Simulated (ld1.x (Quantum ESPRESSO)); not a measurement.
**chlorine: variants of one RRKJ potential**

Base potential:

Cl, norm-conserving RRKJ (Kleinman–Bylander form), made with ld1.x (Quantum ESPRESSO) 7.5 (LDA (PZ), scalar-relativistic). Core [He], reference 2s2 2p6 3s2 3p4.5 (charge +0.5). Waves: 2p (bound): rc 0.75 bohr; 2s (bound): rc 0.50 bohr. Local part: the s channel. Core correction: none. rho0 = 0.01.

Occupied shells without a wave of their own: 3p, 3s. They enter only through the test configuration that unscreens the potential.

Cutoffs, loose and tight: the cutoffs (Ry, on a coarse ladder) from which the occupation-weighted sum of valence levels, in a spherical-Bessel basis at the reference potential, stays within 10 and 1 mRy of its value at 400 Ry. They do not see the model core or the augmentation charge, which bear on the density cutoff. Test errors are all-electron minus pseudo excitation energies from the reference, over the configurations 2s2 2p6 3s2 3p5; 2s2 2p6 3s2 3p4; 2s2 2p6 3s2 3p3; 2s1 2p6 3s2 3p5; 2s2 2p6 3s2 3p2; 2s2 2p6 3s1 3p5; 2s2 2p6 3s1 3p6 (two spin-polarised tests are not counted in the largest error). A dash means not determined; rows that change the core or the reference have their own tests.

Cutoffs are not given where the Bessel-basis levels miss the radial ones by over 6 mRy, ghosts where they miss by over 20 mRy; a channel whose overlap is not positive is not tested.

```tsv
change	outcome	bound ghosts	largest test error (meV)
base	generated, misses its reference levels by 0.65 eV	none	+2624
type PAW; waves now 2s (bound): rc 0.50 bohr; 3s (bound): rc 0.50 bohr; 2p (bound): rcut 0.65, rcutus 0.75 bohr; 3p (bound): rcut 0.65, rcutus 0.75 bohr; local potential all-electron potential smoothed inside 0.45 bohr (lloc = -1); core correction a·sin(br)/r model core, default radius (ld1.x builds one for every PAW set, though the input has nlcc=.false.); augmentation BESSEL, radius 0.40 bohr; rho0 0	failed: invmat: error in DGETRF	–	–
wave 2p (bound): rc 0.75 bohr becomes 2p (bound): rc 1.12 bohr	generated, misses its reference levels by 3.18 eV	none	+13026
local potential all-electron potential smoothed inside 0.60 bohr (lloc = -1)	failed: run_pseudo: Errors in PS-KS equation	–	–
```

Problem. What comes out with this change to the base: functional PBE?

Solution. outcome: generated, misses its reference levels by 0.63 eV; bound ghosts: none; largest test error (meV): +2557.

Problem. What comes out with this change to the base: core [Ne], valence charge 7; reference 3s1.5 3p5.5; waves now 3s (bound): rc 0.95 bohr; 3p (bound): rc 1.35 bohr; local potential all-electron potential smoothed inside 0.90 bohr (lloc = -1)?

Solution. outcome: failed: compute_chi: n is too large. Cause: the Bessel-function wave could not be built (negative determinant in compute_phi), and the routine for χ then failed on it.

Problem. What comes out with this change to the base: reference 2s2 2p6 3s2 3p5?

Solution. outcome: generated, misses its reference levels by 0.60 eV; bound ghosts: none; largest test error (meV): +3346.

Timing: 7 timed runs behind this (3 unconverged or failed) lasted 0.05 to 1.9 s of wall time each (median 0.97 s), on one thread (processor not recorded).
